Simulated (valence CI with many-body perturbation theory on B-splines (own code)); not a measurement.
Which ion has this spectrum?

A relativistic CI+MBPT calculation for an atom or ion with 15 electrons gives these levels (eV):

| J | Parity | E | g |
| --- | --- | --- | --- |
| 3/2 | odd | 0.0 | 1.33 |
| 3/2 | even | 279.0 | 0.78 |
| 5/2 | even | 458.9 | 1.19 |
| 3/2 | odd | 721.8 | 1.45 |
| 5/2 | odd | 735.4 | 1.18 |
| 1/2 | odd | 754.3 | 0.64 |
| 5/2 | even | 945.6 | 1.44 |
| 3/2 | even | 978.0 | 1.13 |
| 1/2 | even | 983.3 | 1.95 |
| 5/2 | even | 996.7 | 0.95 |
| 1/2 | even | 1001.3 | 0.26 |
| 3/2 | even | 1002.5 | 0.90 |
| 7/2 | even | 1011.3 | 1.00 |
| 5/2 | even | 1048.7 | 1.14 |

The energies are calculated, and their last digits are not significant.

Which is it?
A. Rn71+
B. Fr72+
C. Bi68+
D. At70+

A. Rn71+, ground level (3s^2 3p1/2^2 3p3/2) J=3/2.

The calculation behind this took 3 min of wall time on one thread of AMD EPYC 7R43 (Zen 3). The host was shared, so the time is rough.
